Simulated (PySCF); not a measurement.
## What settings do to a single point of Sm(HCOO)3

The sound run of Sm(HCOO)3 (singlet in the valence; each metal's 4f electrons, 5 of them, lie in its core potential, out of spins and levels) uses PySCF 2.14.0, RKS B3LYP, Sm lcecp-1-SVP with ECP51, O def2-SVP, C def2-SVP, H def2-SVP; non-relativistic Hamiltonian with scalar-relativistic core potentials where named; density fitting; no spin-orbit coupling, grid (50, 194), threshold 1e-8 Eh and 55 cycles, at the relaxed geometry:

```xyz
13

Sm    0.0000    0.0000    0.0000
O     2.1270   -0.1654    1.0913
O     2.1270    0.1654   -1.0913
C     2.7463    0.0000    0.0000
H     3.8571    0.0000    0.0000
O    -0.9203    1.9247    1.0913
O    -1.2067    1.7593   -1.0913
C    -1.3732    2.3784    0.0000
H    -1.9286    3.3404    0.0000
O    -1.2067   -1.7593    1.0913
O    -0.9202   -1.9247   -1.0913
C    -1.3732   -2.3784    0.0000
H    -1.9285   -3.3404    0.0000
```

There Sm1 has a Mulliken charge of 1.18 e and the dipole about the centre of mass is 0.00 D. Each run below changes one thing and starts from free metal ions and neutral atoms unless it says otherwise; with 55 cycles, smearing, a level shift and second-order steps follow where DIIS fails, and their cycles count. Energy shifts count from the sound run. On f atoms grids over 110 angular points are at least (60, 302).

| change | outcome | cycles | energy shift (eV) | largest force component (eV/Å) | charge on Sm1 (e) | dipole about the centre of mass (D) |
| --- | --- | --- | --- | --- | --- | --- |
| cycle limit 8 | not converged | 8 | – | – | – | – |
| all coordinates × 1.12 | converged | 10 | 5.89 | 6.43 | 1.36 | 0.00 |
| start from the bare core Hamiltonian, limit 69 cycles | converged | 13 | 0.0000 | 0.01 | 1.18 | 0.00 |
| threshold 0.001 | converged | 5 | 0.0004 | 0.03 | 1.17 | 0.00 |

**Question.** How does the run with this change end: grid (99, 590)?

**Answer.** outcome converged, cycles 9, energy shift (eV) 0.0019, largest force component (eV/Å) 0.01, charge on Sm1 (e) 1.18, dipole about the centre of mass (D) 0.00.

Forces carry noise of the integration grid, about 0.01 to 0.03 eV/Å.

An lcecp potential fixes the number of 4f electrons, so in runs with it no electron can move into or out of that shell.

Time and hardware: 7 timed runs behind this (inputs of 13 atoms; 1 unconverged or failed) lasted 4.1 to 87 s of wall time each (median 11 s), on 4 threads of Arm Neoverse V1. The hosts were shared with other jobs.
